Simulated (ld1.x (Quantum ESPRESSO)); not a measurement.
berkelium: TM pseudisation with PBE, scalar-relativistic reference atom.

* Element: berkelium (Bk)
* Generator: ld1.x (Quantum ESPRESSO) 7.5
* Type: norm-conserving Troullier–Martins (Kleinman–Bylander form)
* Functional: PBE
* Relativity: scalar-relativistic
* Frozen core: [Rn]
* Valence charge: 11
* Reference configuration: 5f8 6d1 7s2 7p0
* Partial waves: 7p (bound, empty): rc 4.04 bohr; 6d (bound): rc 3.05 bohr; 5f (bound): rc 1.45 bohr; 7s (bound): rc 2.50 bohr
* Local potential: the s channel
* Core correction: a·sin(br)/r model core inside 1.15 bohr

Q: Estimate the cutoffs (Ry, on a coarse ladder) from which the occupation-weighted sum of valence levels, in a spherical-Bessel basis at the reference potential, stays within 10 and 1 mRy of its value at 400 Ry.

A: 140 Ry and 160 Ry.

Q: What does a ghost test show?

A: No extra level below or beside the all-electron valence levels (p, d, f, s tested). The logarithmic derivative shows an extra or strongly shifted pseudo pole above the reference energy (s near 1.54 Ry).

Q: Which valence shell sets the plane-wave cutoff?

A: 5f: its level needs 140 Ry to come within 1 mRy, against 21 Ry for 7s.

Q: Tests: 5f9 6d0 7s2 7p0; 5f9 6d0 7s1 7p0; 5f9 6d0 7s0 7p0; 5f9 6d0.5 7s1.5 7p0; 5f9 6d1 7s1 7p0; 5f8 6d0 7s2 7p0; 5f8 6d0 7s0 7p0. Which has the largest error in its energy relative to the reference configuration, and how large is it?

A: 5f9 6d1 7s1 7p0, with -808 meV (all-electron minus pseudo) on -1.17 eV.

Run time: the run behind this took 3.4 s (wall time) on one thread (processor not recorded).
